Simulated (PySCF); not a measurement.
**Effect of structural changes**

Theory: TDA CAM-B3LYP/def2-TZVP excited states, vertical, gas phase in PySCF 2.14.0. Geometry: PBE0-D3(BJ)/def2-SVP.

Each molecule in one low-energy conformer.

Problem. How does the vertical S1–T1 gap change along this series?
- Cc1ccccc1O (H on C replaced by OH)
- Cc1ccccc1S (H on C replaced by SH)
- C#Cc1ccccc1C (H on C replaced by ethynyl)

Solution. 
```csv
molecule,S1 (eV),S1 from,f(S1),T1 (eV),T1 from,S1 − T1 (eV),S0–T1 spin-orbit coupling (cm⁻¹),S1–T1 spin-orbit coupling (cm⁻¹)
Cc1ccccc1O,5.27,HOMO→LUMO,0.036,3.99,HOMO→LUMO+1,1.27,0.01,0.02
Cc1ccccc1S,5.15,HOMO→LUMO+1,0.004,3.84,HOMO→LUMO,1.31,17.84,4.35
C#Cc1ccccc1C,5.12,HOMO−1→LUMO / HOMO→LUMO+1,0.021,3.52,HOMO→LUMO,1.59,0.01,0.03
```
The vertical S1–T1 gap is lowest for Cc1ccccc1O and highest for C#Cc1ccccc1C.

Time and hardware: 3 timed runs behind this (inputs of 16 to 17 atoms) needed 75 s to 2.1 min of wall time each, on one thread of Arm Neoverse N1 or Arm Neoverse V1. The hosts were shared with other jobs, which can slow a run.
